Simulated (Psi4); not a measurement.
C$_{5}$H$_{9}$O$_{3}$, charge -1, singlet, geometry from GFN2-xTB (a state made from the parent by changing its charge) (a gas-phase anion, which may not be bound at this level); CCSD(T)/STO-3G in Psi4.

Here is a job for Psi4.
```
memory 2 GB

molecule mol {
-1 1
C     2.764282    0.020323    0.869529
C     1.619350   -0.124161   -0.126955
O     1.748406   -0.691079   -1.195296
O     0.530820    0.450269    0.339631
C    -0.731410    0.252344   -0.307731
C    -1.465986    1.576034   -0.392467
C    -1.622892   -0.781228    0.527063
O    -2.826376   -0.900203    0.059588
H     3.714230   -0.000733    0.342117
H     2.655626    0.945103    1.428873
H     2.727360   -0.816349    1.565093
H    -0.565336   -0.167197   -1.304476
H    -1.413897    2.083348    0.569289
H    -1.062896    2.228003   -1.168422
H    -2.503716    1.325242   -0.606459
H    -0.998476   -1.734388    0.526760
H    -1.555754   -0.394796    1.599214
}

set {
  basis sto-3g
  reference rhf
}

energy('ccsd(t)')
print_variables()
```

Question: Write the output that Psi4 gives for this input, abridged.

Answer: 
```
   => Loading Basis Set <=

    Name: STO-3G
    Role: ORBITAL
    Keyword: BASIS

         ---------------------------------------------------------
                                   SCF
               by Justin Turney, Rob Parrish, Andy Simmonett
                          and Daniel G. A. Smith
                              RHF Reference
         ---------------------------------------------------------

  ==> Geometry <==

    Molecular point group: c1
    Full point group: C1

    Geometry (in Angstrom), charge = -1, multiplicity = 1:

       Center              X                  Y                   Z               Mass
    ------------   -----------------  -----------------  -----------------  -----------------
         C            2.772710041929     0.049670610232     0.894515741361    12.000000000000
         C            1.627778041929    -0.094813389768    -0.101968258639    12.000000000000
         O            1.756834041929    -0.661731389768    -1.170309258639    15.994914619570
         O            0.539248041929     0.479616610232     0.364617741361    15.994914619570
         C           -0.722981958071     0.281691610232    -0.282744258639    12.000000000000
         C           -1.457557958071     1.605381610232    -0.367480258639    12.000000000000
         C           -1.614463958071    -0.751880389768     0.552049741361    12.000000000000
         O           -2.817947958071    -0.870855389768     0.084574741361    15.994914619570
         H            3.722658041929     0.028614610232     0.367103741361     1.007825032230
         H            2.664054041929     0.974450610232     1.453859741361     1.007825032230
         H            2.735788041929    -0.787001389768     1.590079741361     1.007825032230
         H           -0.556907958071    -0.137849389768    -1.279489258639     1.007825032230
         H           -1.405468958071     2.112695610232     0.594275741361     1.007825032230
         H           -1.054467958071     2.257350610232    -1.143435258639     1.007825032230
         H           -2.495287958071     1.354589610232    -0.581472258639     1.007825032230
         H           -0.990047958071    -1.705040389768     0.551746741361     1.007825032230
         H           -1.547325958071    -0.365448389768     1.624200741361     1.007825032230

  Running in c1 symmetry.

  Rotational constants: A =      0.13039  B =      0.03654  C =      0.03456 [cm^-1]
[...]
  @RHF Final Energy:  -413.55431827965310
    Total Energy =                       -413.5543182796531028
[...]
             31  12         0.0157433299

    Largest TIjAb Amplitudes:
     28  28   0   0        -0.0829300046
     25  28   0   0        -0.0538251317
     28  25   0   0        -0.0538251317
     29  29  16  16        -0.0507766079
     25  25   0   0        -0.0413883418
     17  17   5   5        -0.0412562504
     18  18   2   2        -0.0319554770
     21  21   0   0        -0.0293231706
     31  31   8   8        -0.0267620112
     17  21   5   5         0.0263702134

    SCF energy       (wfn)                    = -413.554318279653103
    Reference energy (file100)                = -413.554318279652023

    Opposite-spin MP2 correlation energy      =   -0.323898674194365
    Same-spin MP2 correlation energy          =   -0.067725966266988
    Singles MP2 correlation energy            =   -0.000000000000000
    MP2 correlation energy                    =   -0.391624640461353
      * MP2 total energy                      = -413.945942920113396

    Opposite-spin CCSD correlation energy     =   -0.415918492794684
    Same-spin CCSD correlation energy         =   -0.061357015749925
    Singles CCSD correlation energy           =    0.000000000000000
    CCSD correlation energy                   =   -0.477275508544609
      * CCSD total energy                     = -414.031593788196631

            **************************
            *                        *
            *        CCTRIPLES       *
            *                        *
            **************************

    Wave function   =    CCSD_T
    Reference wfn   =      RHF

    Nuclear Rep. energy (wfn)                =  384.934471973595521
    SCF energy          (wfn)                = -413.554318279653103
    Reference energy    (file100)            = -413.554318279652023
    CCSD energy         (file100)            =   -0.477275508544609
    Total CCSD energy   (file100)            = -414.031593788196631

    Number of ijk index combinations:             5984
    Approx. words needed per explicit thread:           19652
    Number of threads for explicit ijk threading:    1

    MKL num_threads set to 1 for explicit threading.

    (T) energy                                =   -0.014649914875811
      * CCSD(T) total energy                  = -414.046243703072435

  Variable Map:
  ----------------------------------------------------------------------------
[...]
  Array Variable Map:
  ----------------------------------------------------------------------------
[...]
[...]
```
